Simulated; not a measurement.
Hs20+, configuration [Hg] 5f(5/2: 5, 7/2: 2) 6p(1/2: 1, 3/2: 0) (not the ground configuration).

Method: Dirac Kohn-Sham, relativistic LDA (MacDonald-Vosko exchange, VWN5 correlation), spin-unpolarised, spherical densities, finite nucleus; Fermi nuclear charge, rms radius 5.97 fm (estimated from 0.836 A^(1/3) + 0.57 fm); computed with a radial shooting solver on a logarithmic mesh with Libxc functionals.

Energy parts (Ry):
total: -85148.5044
kinetic: 116271.3405
electron-nucleus: -228252.6317
Hartree: 27800.8501
exchange-correlation: -968.0632

Orbitals (lengths in bohr, moments of r in powers of bohr; r(90%) holds 90 % of the orbital's charge):
orbital  occ.  eigenvalue (Ry)  r(90%)
1s1/2       2        -12670.96  0.0200
2s1/2       2        -2556.956  0.0699
2p1/2       2        -2486.985  0.0593
2p3/2       4        -1850.277  0.0761
3s1/2       2        -702.8339   0.170
3p1/2       2        -669.3699   0.162
3p3/2       4        -516.4159   0.193
3d3/2       4        -464.3939   0.171
3d5/2       6        -436.8345   0.179
4s1/2       2        -219.7854   0.352
4p1/2       2        -203.6787   0.350
4p3/2       4        -160.5479   0.407
4d3/2       4        -135.4525   0.405
4d5/2       6        -128.1500   0.420
4f5/2       6        -95.01448   0.403
4f7/2       8        -92.88090   0.410
5s1/2       2        -78.34539   0.681
5p1/2       2        -71.24213   0.698
5p3/2       4        -58.75886   0.804
5d3/2       4        -48.23503   0.857
5d5/2       6        -46.31458   0.886
6s1/2       2        -35.67435    1.25
5f5/2       5        -33.61973    1.00
5f7/2       2        -33.16992    1.02
6p1/2       1        -32.76190    1.31
6p3/2       0        -28.88421    1.47

The highest occupied level is 6p1/2 at -445.75 eV. The density falls to 0.001 e/bohr^3 at r = 1.88 bohr. The electron density at the nucleus is 2.407e+07 e/bohr^3.

The run behind this took 0.2 s of wall time on one thread (processor not recorded).
